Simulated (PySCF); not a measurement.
# A series of derivatives of O=C(C[SiH3])CC[SiH3]

Parent skeleton `[O:1]=[C:2]([CH2:3][SiH3:4])[CH2:5][CH2:6][SiH3:7]`; one hydrogen on atom 4 is replaced by X. Hydrogens on one atom are averaged.

Method: structure optimised with GFN2-xTB, GIAO PBE0/pcSseg-1 shieldings, in PySCF (rapidly exchanging positions averaged, single conformer, gas phase, non-relativistic).

Chemical shifts δ = σref − σ; 17O against H2O; TMS for 13C, 29Si, 1H, all at this level.

Parent (X = H): O1 611.7, C2 221.1, C3 32.5, Si4 -66.1, C5 41.2, C6 7.3, Si7 -77.9, H(C3) 2.33, H(Si4) 4.01 ppm. Effects are Δδ = δ(X) − δ(H), positive for deshielding.

Problem. Give Δδ (ppm) for X = OH, ethynyl, Cl, CN, CH3, F, NH2, PH2, SH.

Solution. 
```
      X                   SMILES     O1    C2    C3    Si4    C5    C6   Si7  H(C3)  H(Si4)
     OH    O=C(CC[SiH3])C[SiH2]O  +18.9  -2.1  +6.1  +34.4  +3.9  -2.6  +7.4  +0.03   +0.98
ethynyl  C#C[SiH2]CC(=O)CC[SiH3]  +13.1  -1.5  +4.4   +6.8  +1.5  -2.5  +1.4  +0.29   +0.53
     Cl   O=C(CC[SiH3])C[SiH2]Cl  +12.9  -2.0  +6.9  +54.5  +6.4  -2.9  +2.8  +0.05   +1.18
     CN  N#C[SiH2]CC(=O)CC[SiH3]  +22.9  +7.7  +2.0  -20.7  +1.3  -1.6  +4.4  +0.22   +0.51
    CH3    C[SiH2]CC(=O)CC[SiH3]  +39.2  -7.7  +2.5  +25.6  +1.2  -2.7  +6.7  -0.11   +0.27
      F    O=C(CC[SiH3])C[SiH2]F  +12.0  -2.2  +7.3  +76.6  +4.4  -2.8  +2.3  +0.08   +1.21
    NH2    N[SiH2]CC(=O)CC[SiH3]  +46.4  -9.7  +6.6  +39.8  +0.9  -2.4  +5.8  +0.24   +0.89
    PH2    O=C(CC[SiH3])C[SiH2]P   -2.4  -1.8  +3.9  +22.8  +0.6  +0.1  +0.7  +0.03   +0.45
     SH    O=C(CC[SiH3])C[SiH2]S  +22.1  +5.3  +3.4  +31.2  +3.9  -2.1  +4.1  -0.15   +0.87
```

Problem. Which position responds most, and to which substituents?

Solution. Si4: from -20.7 ppm with CN to +76.6 ppm with F.

Unscaled 17O shifts of doubly bonded oxygen tend to come out too high, by tens of ppm or more. Experimental scales use liquid or dissolved standards, which lie at an offset from isolated H2O (liquid H2O: subtract about 36 ppm).

Time and hardware: 10 timed runs behind this (PBE0/pcSseg-1 NMR shielding; inputs of 19 to 22 atoms) took 36 to 91 s of wall time each (median 57 s), on one thread of various Arm Neoverse and Intel Xeon processors. The hosts were shared with other jobs.
